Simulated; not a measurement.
Reactions of C2H6OSi, SMILES `CC(=O)[SiH3]`.

Calculated with an electronic-structure code (gas phase, PBE0-D4/def2-TZVP geometries, no zero-point term in ΔE). CCSD(T)/CBS is the MP2 limit (def2-TZVPP, def2-QZVPP) plus CCSD(T) − MP2 in def2-TZVPP, frozen cores. This one scheme is used for every species, atoms too. Functionals use def2-TZVPP. No spin–orbit coupling; open shells (•) take unrestricted orbitals. Spin–orbit coupling would lower the free atoms: a little for C, O, Si. def2 core potentials past Kr. For As, Sb outer-core shells are correlated without core-valence functions, so the limit isn't a true one: a few kJ/mol of doubt a bond, and 10 to 20 or more in all where bonds break to atoms. Scalar relativity is left out up to krypton. One conformer a species, not always the lowest.

```
                                                                     reaction  HF/CBS(def2) (kcal/mol)  ωB97X-V (kcal/mol)  MP2/CBS(def2) (kcal/mol)  ωB97M-V (kcal/mol)  CCSD(T)/CBS(def2) (kcal/mol)
`CC(=O)[SiH3]` + `F[CH]([AlH2])[SiH3]` → `F[CH]([AlH2])[SiH2][SiH3]` + `CC=O`                     -4.4                -6.3                      -5.2                -5.2                          -6.0
                          `CC(=O)[SiH3]` + `[AsH3]` → `[SiH3][AsH2]` + `CC=O`                    -13.3               -12.2                     -13.6               -12.1                         -12.6
                              `CC(=O)[SiH3]` + `OCO` → `O=C([SiH3])OCO` + CH₄                    -15.0               -17.1                     -15.9               -16.7                         -15.4
                                      `CC(=O)[SiH3]` → 2 C• + 6 H• + O• + Si•                    646.9               885.3                     892.0               884.2                         881.9
                 `CC(=O)[SiH3]` + `[CH3][SbH2]` → `[CH3][SbH][C](C)=O` + SiH₄                      0.4                -2.1                      -5.3                -2.2                          -3.9
                    `CC(=O)[SiH3]` + `C=C[SiH3]` → `C=C[SiH2][SiH3]` + `CC=O`                     -5.2                -6.1                      -5.1                -4.9                          -5.8
     `CC(=O)[SiH3]` + `C[O][Al]([OH])[F]` → `C[O][Al]([F])[O][SiH3]` + `CC=O`                    -38.9               -30.9                     -31.6               -30.7                         -30.9
                   `CC(=O)[SiH3]` + `CC[SiH2]F` → `CC[SiH](F)[SiH3]` + `CC=O`                     -3.1                -4.4                      -2.7                -3.1                          -3.7
                                `CC(=O)[SiH3]` + `CBS` → `CBS[SiH3]` + `CC=O`                    -19.0               -17.1                     -19.2               -17.1                         -17.6
                                           `CC(=O)[SiH3]` → `CC=O` + `[SiH2]`                     45.0                53.3                      55.2                49.8                          51.0
```

Largest T1 diagnostic: 0.015, for `[CH3][SbH][C](C)=O`.

Wall times of runs on species here (3 to 14 atoms): PBE0-D4/def2-TZVPP single point (21 runs), 0.25 to 5.5 s each on 2 to 4 threads, plus one NVIDIA H100 GPU for one of the runs; wB97X-V/def2-TZVPP single point (21 runs), 0.7 to 13 s each on 2 to 4 threads, plus one NVIDIA H100 GPU for one of the runs; wB97M-V/def2-TZVPP single point (21 runs), 0.85 to 19 s each on 2 to 4 threads, plus one NVIDIA H100 GPU for one of the runs; PBE0-D4/def2-TZVP relaxation (21 runs), 0.85 to 71 s each on 2 to 4 threads, plus one NVIDIA H100 GPU for 2 of the runs; MP2/def2-QZVPP single point (13 runs), 3.4 to 56 s each on 2 to 4 threads, plus one NVIDIA H100 GPU for one of the runs; PBE0-D4/def2-TZVP vibrational analysis (17 runs), 0.9 s to 4.4 min each on 2 to 4 threads, plus one NVIDIA H100 GPU for one of the runs. They ran on various AMD EPYC, Arm Neoverse and Intel Xeon processors (where recorded). Some hosts and some GPUs were shared, so the times are rough. The program was a development build.
